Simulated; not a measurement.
Ti(C5H4CH2OH)Cl3 (C6H7Cl3OTi), relaxed as a singlet with RKS r2SCAN-D4/def2-SVP, starting from the GFN2-xTB geometry. Force threshold 0.03 eV/Å.

Start:

```xyz
18

Ti    0.853   -1.220    0.745
C    -0.363    0.539   -0.009
C    -0.952    1.618    0.868
O    -1.194    2.805    0.145
C     0.906    0.600   -0.643
C     1.047   -0.548   -1.456
C    -0.141   -1.310   -1.348
C    -1.015   -0.637   -0.464
H    -1.877    1.250    1.338
H    -0.245    1.902    1.658
H    -1.783    2.611   -0.593
H     1.589    1.439   -0.591
H     1.866   -0.747   -2.137
H    -0.382   -2.195   -1.925
H    -2.038   -0.920   -0.244
Cl   -0.431   -1.673    2.402
Cl    2.480   -0.344    1.828
Cl    1.680   -3.169    0.423
```

Q: Estimate the energy that the relaxation releases and the steps that it takes.

A: 0.43 eV, in 6 steps; 38 s on 4 threads of Arm Neoverse V2 on a shared host. No frequencies were taken in this run, so the end may be a saddle point.

Q: Does the start keep its bonding?

A: By distances, no bond broke or formed. The bond that changes most is Ti1–Cl16, from 2.14 to 2.22 Å (atoms count from 1).

Q: Predict the relaxed structure.

A: 
Cartesian coordinates in Å:
```
Ti 0.8478 -1.2294 0.7561
C -0.3896 0.5711 -0.0712
C -0.9434 1.6109 0.8636
O -1.1766 2.8364 0.2025
C 0.8868 0.6240 -0.7029
C 1.0427 -0.5419 -1.4909
C -0.1516 -1.3110 -1.3818
C -1.0372 -0.6194 -0.5228
H -1.8484 1.2095 1.3605
H -0.2090 1.8250 1.6566
H -1.8226 2.6707 -0.4978
H 1.6325 1.4030 -0.5483
H 1.9383 -0.8333 -2.0414
H -0.3237 -2.2871 -1.8349
H -2.0142 -0.9704 -0.1892
Cl -0.6162 -1.5810 2.3881
Cl 2.4968 -0.1544 1.7745
Cl 1.6879 -3.2228 0.2796
```
Bond lengths: 6 × C–C 1.41 to 1.50 Å; 5 × C–Ti 2.34 to 2.36 Å; 3 × Cl–Ti 2.22 Å; 1 × C–O 1.41 Å; 6 × C–H 1.09 to 1.11 Å; 1 × H–O 0.97 Å.
